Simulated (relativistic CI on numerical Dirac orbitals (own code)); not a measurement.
**Inner-shell lines of Fl LXXXI**

Computed by Dirac-Coulomb-Breit CI, KLI orbitals optimised for each configuration, a model potential for QED, valence Slater integrals scaled by 0.9 (own radial code, finite nucleus).

Configurations in the expansion (outside the closed core [Ar]): 3d¹⁰4s²4p⁴, 3d⁹4s²4p⁵, 3d⁹4s²4p⁴4f, 3d⁹4s²4p⁴5p, 3d¹⁰4s4p⁵, 3d⁹4s4p⁵4f, 3d⁹4s4p⁵5p. Levels of other configurations are missing.

The table holds the strongest lines. The upper levels have an inner-shell vacancy. Auger decay, open to those above the ionisation limit, is not computed, and radiative decays to configurations outside the model are missing too. Absolute energies can be off by a few tenths of a per cent, and at this charge the scaling can make term splittings too narrow, so close lines can change order. LS names give the leading component, which can be well under half, for lower levels too. Brackets number the levels in order of energy.

```csv
E (eV),Upper,Lower,A (s⁻¹),gA (s⁻¹)
6083.6,3d⁹4s²4p⁴4f ³D°3 [78],3d¹⁰4s²4p⁴ ³P2 [1],2.26e+15,1.58e+16
6086.0,3d⁹4s²4p⁴4f ³P°2 [79],3d¹⁰4s²4p⁴ ³P2 [1],2.29e+15,1.14e+16
6087.6,3d⁹4s4p⁵4f ³D3 [310],3d¹⁰4s4p⁵ ³P°2 [5],1.81e+15,1.27e+16
6088.9,3d⁹4s²4p⁴4f ³D°2 [212],3d¹⁰4s²4p⁴ ³P1 [3],2.22e+15,1.11e+16
6088.9,3d⁹4s4p⁵4f ¹D2 [313],3d¹⁰4s4p⁵ ¹P°1 [6],2.31e+15,1.15e+16
6089.7,3d⁹4s²4p⁴4f ¹F°3 [215],3d¹⁰4s²4p⁴ ¹D2 [4],2.27e+15,1.59e+16
6090.5,3d⁹4s²4p⁴4f ¹P°1 [216],3d¹⁰4s²4p⁴ ¹D2 [4],2.35e+15,7.04e+15
6092.0,3d⁹4s4p⁵4f ³P2 [312],3d¹⁰4s4p⁵ ³P°2 [5],2.19e+15,1.10e+16
6092.6,3d⁹4s²4p⁴4f ¹D°2 [217],3d¹⁰4s²4p⁴ ¹D2 [4],2.24e+15,1.12e+16
6092.8,3d⁹4s²4p⁴4f ³D°1 [214],3d¹⁰4s²4p⁴ ³P1 [3],2.31e+15,6.92e+15
6096.2,3d⁹4s²4p⁴4f ³D°1 [483],3d¹⁰4s²4p⁴ ³P0 [7],2.33e+15,6.98e+15
6518.0,3d⁹4s²4p⁴4f ³P°1 [102],3d¹⁰4s²4p⁴ ³P2 [1],2.37e+15,7.10e+15
6519.0,3d⁹4s²4p⁴4f ³P°2 [103],3d¹⁰4s²4p⁴ ³P2 [1],2.24e+15,1.12e+16
6520.4,3d⁹4s²4p⁴4f ³D°3 [104],3d¹⁰4s²4p⁴ ³P2 [1],2.02e+15,1.41e+16
6522.0,3d⁹4s4p⁵4f ¹D2 [437],3d¹⁰4s4p⁵ ¹P°1 [6],1.38e+15,6.89e+15
6524.6,3d⁹4s4p⁵4f ³D3 [407],3d¹⁰4s4p⁵ ³P°2 [5],2.25e+15,1.57e+16
6525.0,3d⁹4s4p⁵4f ³P2 [409],3d¹⁰4s4p⁵ ³P°2 [5],2.05e+15,1.03e+16
6525.3,3d⁹4s²4p⁴4f ¹F°3 [343],3d¹⁰4s²4p⁴ ¹D2 [4],2.35e+15,1.64e+16
6527.8,3d⁹4s²4p⁴4f ³D°2 [342],3d¹⁰4s²4p⁴ ³P1 [3],2.14e+15,1.07e+16
6530.3,3d⁹4s²4p⁴4f ¹D°2 [345],3d¹⁰4s²4p⁴ ¹D2 [4],2.16e+15,1.08e+16
```

The run behind this needed 2.5 s of wall time on one thread (processor not recorded).
